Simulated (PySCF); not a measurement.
F₂Sb (SMILES [F][Sb+][F]), charge +1, singlet, geometry from GFN2-xTB (all electrons, no relativity); CASSCF(2,3)/STO-3G run with PySCF.

This input is right and runs as meant.

PySCF was given this input:
```python
from pyscf import gto, scf, mcscf
import numpy

mol = gto.M(
    atom='''
Sb    0.27132303    0.18031783    0.15614355
F    -0.93076724    0.46793040   -1.29124916
F    -0.60672993   -1.48973142    0.40643573
''',
    basis='sto-3g',
    charge=1,
    verbose=3,
)

mf = scf.RHF(mol)
mf.kernel()
mc = mcscf.CASSCF(mf, 3, 2)
mc.fix_spin_(ss=0.0)
mc.kernel()
occ = numpy.linalg.eigvalsh(mc.fcisolver.make_rdm1(mc.ci, mc.ncas, mc.nelecas))[::-1]
ss = mc.fcisolver.spin_square(mc.ci, mc.ncas, mc.nelecas)[0]
print('natural occupations', occ.round(4), ' <S^2>', round(ss, 4))
```

It converges to -6447.21455 Eh.

Edit:
```diff
 mf.kernel()
-mc = mcscf.CASSCF(mf, 3, 2)
+mc = mcscf.CASSCF(mf, 2, 3)
 mc.fix_spin_(ss=0.0)
```

Question: What happens when this is run?

Answer: The numbers of orbitals and electrons are swapped; PySCF takes orbitals first. The run stops with an error: `AssertionError`.

Edit:
```diff
 mc.fix_spin_(ss=0.0)
+mc.max_cycle_macro = 1
 mc.kernel()
```

Question: What does the program do after this edit?

Answer: max_cycle_macro is too small. The run doesn't converge: `natural occupations [1.9448 0.033  0.0223]  <S^2> 0.0`.

Edit:
```diff
 mf.kernel()
-mc = mcscf.CASSCF(mf, 3, 2)
+mc = mcscf.CASSCF(mf, 38, 2)
 mc.fix_spin_(ss=0.0)
```

Question: What happens when this is run?

Answer: The active space reaches past the basis. The run stops with an error: `AssertionError`.
